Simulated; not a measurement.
# Energy profile

The step: C₂H₇GaO ([CH3][O][GaH][CH3]) → CH₃Ga ([CH3][Ga]) + CH₄O ([CH3][OH]); bonds formed: O2–H4; bonds broken: Ga1–O2, Ga1–H4 (atoms numbered as in the saddle structure below).

```xyz
11
angstrom
Ga -1.2801 -0.6368 0.4102
O 0.4363 -0.0648 1.2832
C 1.7370 -0.0746 0.7462
H -0.3012 -1.2207 1.5993
C -1.6785 0.3990 -1.2256
H 2.4751 0.0723 1.5411
H 1.8551 0.7323 0.0134
H 1.9696 -1.0228 0.2415
H -0.9179 0.1868 -1.9833
H -2.6607 0.1639 -1.6376
H -1.6347 1.4655 -0.9883
```

Electronic energies by CCSD(T) at an estimated basis limit (MP2 extrapolated from triple and quadruple zeta, plus CCSD(T) − MP2 in triple zeta), on PBE0-D4/def2-TZVP structures; C$_{2}$H$_{7}$GaO, singlet; no counterpoise correction. Computed with an electronic-structure code (basis: def2-TZVPP and def2-QZVPP); correlated methods freeze the cores. Filled d shells of the heavier atoms are correlated. The def2 sets are not built for correlating such inner shells, so the correlated values are less sure here. Extrapolation: Hartree–Fock as exp(−7.88 √X), correlation as X^−2.97.

**Question.** Give the profile in kcal/mol, counted from the start structure. (To be estimated.)

**Answer.** The calculation gives:
```
                                                                                                                                         point  kcal/mol
                                                                                                                               start structure      0.00
                                                                                                                                        saddle     57.67
                                                                                                                                 end structure     23.16
separated: CH$_{3}$Ga (linked as [CH3][Ga]; Ga1, C5, H9, H10, H11; singlet) + CH$_{4}$O (linked as [CH3][OH]; O2, C3, H4, H6, H7, H8; singlet)     31.07
```

The T1 diagnostic stays at or below 0.017. The restricted Hartree–Fock reference is unstable towards an unrestricted one at one or more of these structures.

For scale, one of the runs: CCSD(T)/def2-TZVPP, 239 basis functions, launched by `dft run in.yaml --threads 4 --pin off --events-out ev --progress --plain --max-ram 9574MiB`. Hardware: 4 CPU threads of an Intel Xeon 6975P-C, shared host. Wall time 46 s; peak host memory 5.1 GiB.
